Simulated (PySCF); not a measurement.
Isomers of C6H9NS, from PBE0-D3(BJ)/def2-SVP geometry optimisation, gas phase (PySCF). One conformer each, no zero-point energy, no frequencies.

**Question.** Which isomer lies lowest at this level?
A. `[CH:1]#[C:2][CH2:3][N:4]([CH3:5])[C:6]([CH3:7])=[S:8]` with C2–C3–N4–C5 58°, C3–N4–C6–C7 179°: A = 2629, B = 1153, C = 880.9 MHz, dipole 4.50 D
B. `[CH3:1][CH:2]([CH3:3])[c:4]1[cH:5][s:6][cH:7][n:8]1` with C1–C2–C4–C5 -118°: A = 4022, B = 1059, C = 1023 MHz, dipole 1.13 D
C. `[CH3:1][CH2:2][CH2:3][c:4]1[cH:5][n:6][cH:7][s:8]1` with C1–C2–C3–C4 -60°, C2–C3–C4–C5 118°: A = 3310, B = 1190, C = 1073 MHz, dipole 2.04 D
D. `[CH3:1][CH2:2][c:3]1[n:4][c:5]([CH3:6])[cH:7][s:8]1` with C1–C2–C3–N4 -111°: A = 3298, B = 1235, C = 964.7 MHz, dipole 0.72 D

**Answer.** D. That is `CCc1scc(C)n1` (2-ethyl-4-methylthiazole), 4.6 kcal/mol below the next.

```tsv
SMILES	mapped SMILES	E (Eh)	relative (kcal/mol)	relative (kJ/mol)	dipole (D)
CCc1nc(C)cs1	[CH3:1][CH2:2][c:3]1[n:4][c:5]([CH3:6])[cH:7][s:8]1	-686.20790	0.0	0.0	0.72
CC(C)c1cscn1	[CH3:1][CH:2]([CH3:3])[c:4]1[cH:5][s:6][cH:7][n:8]1	-686.20064	4.6	19.1	1.13
CCCc1cncs1	[CH3:1][CH2:2][CH2:3][c:4]1[cH:5][n:6][cH:7][s:8]1	-686.19853	5.9	24.6	2.04
C#CCN(C)C(C)=S	[CH:1]#[C:2][CH2:3][N:4]([CH3:5])[C:6]([CH3:7])=[S:8]	-686.11497	58.3	244.0	4.50
```

As drawn, the lowest has an aromatic ring, which the highest lacks; the highest has a C≡C bond and a C=S bond, which the lowest lacks.

Time and hardware: 4 timed runs behind this (PBE0-D3(BJ)/def2-SVP geometry optimisation; inputs of 17 atoms) needed 54 s to 4.2 min of wall time each, on one thread of Arm Neoverse V1 or Intel Xeon Platinum 8375C (where recorded). Some hosts were shared, so the times are rough.
